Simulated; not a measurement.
Coupled-cluster diagnostics for MgC₄⁺.

Geometry of the doublet (PBE0-D4/def2-SVP):

```xyz
5

Mg   -0.6520   -0.3971   -1.2863
C     0.4784   -1.5515    0.1826
C     0.1371    0.8559    0.5898
C    -0.5188    1.5269   -0.2624
C     0.5551   -0.4342    0.7763
```

Correlated methods freeze 5 core orbitals; core or outer-core shells of Mg are correlated, in sets that lack core-valence functions. Another isomer (doublet) lies 0.24 eV lower at PBE0-D4/def2-TZVP; other spin states weren't run for this one.

(1) Estimate the CCSD(T) correlation energy, the shares of MP2 and (T), T1 and the reference's ⟨S²⟩ for: charge 1, doublet, own geometry in def2-TZVPP; and the rough time on 4 threads of Arm Neoverse V1 on a shared host.

## Answers

(1) 
```csv
state,basis,correlation (eV),MP2 share (%),(T) share (%),T1,⟨S²⟩ (pure),wall time,remarks
"charge 1, doublet, own geometry",def2-TZVPP,-21.453,89.6,5.5,0.049,1.23 (0.75),92 s,"large T1, spin-contaminated"
```
Customary marks for T1 are 0.02 (closed shells), 0.045 (open shells) and about 0.05 (3d metals). T1 exceeds 0.02 in 1 of 1 rows and 0.045 in 1; the higher it lies, the less the single-reference result can be trusted.
